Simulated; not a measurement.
The numbers below are computed, except where a source is named.
Species: Hs14+. Configuration: [Rn] 5f8. Level of theory: non-relativistic Kohn-Sham, TPSS, spin-polarised, spherical densities, point nucleus; open shells are filled with parallel spins first (spin-orbit coupling, left out, can overturn this in heavy ions); meta-GGA in the generalised Kohn-Sham scheme; relativity is left out, which matters for an element this heavy (a radial shooting solver on a logarithmic mesh with Libxc functionals).

Unscreened Slater integrals over Kohn-Sham orbitals (eV). They are taken over the spin-up orbitals.

integral,value
"F0(6p,6p)",21.172
"F2(6p,6p)",11.724
"F0(6p,6s)",21.649
"G1(6p,6s)",15.186
"F0(6p,5f)",24.867
"F2(6p,5f)",9.7599
"G2(6p,5f)",3.4714
"G4(6p,5f)",3.0656
"F0(6s,6s)",22.176
"F0(6s,5f)",25.778
"G3(6s,5f)",3.7953
"F0(5f,5f)",35.364
"F2(5f,5f)",18.351
"F4(5f,5f)",12.393
"F6(5f,5f)",9.2806

Derived for the open shells (J is the average intra-shell exchange parameter used in DFT+U). 5f: F4/F2 = 0.675, F6/F2 = 0.506, J = (286 F2 + 195 F4 + 250 F6)/6435 = 1.552 eV.

The calculation behind this needed 0.25 s on one thread (processor not recorded).
